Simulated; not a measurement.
A made-up structure of C2H3BS, closed shell:

```xyz
7
angstrom
B -0.5961 1.5869 0.3008
C -0.1457 0.1845 0.1535
C 0.2340 -0.9705 0.0183
S 0.6674 -2.5649 -0.0277
H -0.2773 2.4016 -0.5125
H -1.2763 1.8972 1.2324
H -0.5319 0.0794 1.1350
```

It is relaxed with PBE-D4/def2-SVP and then PBE0-D4/def2-TZVP. Atoms count as bonded within 1.22 times the sum of their covalent radii (H–H: 0.88 Å). The end point is not checked to be a true minimum.

(1) Does its bonding change? (A judgement: the text doesn't fix the answer.)

## Answers

(1) Computed: No: no bond forms or breaks.

Where it ends: The first stage lowers the energy by 1.61 eV in 12 steps. It ends as C₂H₃BS ([BH2][CH][C][S]):
B1  (-0.528, 1.476, 0.262)
C2  (-0.464, 0.063, 0.815)
C3  (0.169, -0.853, 0.111)
S4  (0.920, -1.888, -0.747)
H5  (-0.012, 1.729, -0.785)
H6  (-1.098, 2.322, 0.884)
H7  (-0.913, -0.234, 1.760)
(Å)

Labels in which every atom is bracketed show which atoms are joined, not bond orders.

For scale, one of the runs: PBE0-D4/def2-TZVP relaxation, 148 basis functions, launched by `dft run in.yaml --threads 2 --pin off --events-out ev --progress --plain --max-ram 4352MiB`. Hardware: 2 CPU threads of an Arm Neoverse V2, shared host. Wall time about 13 s.
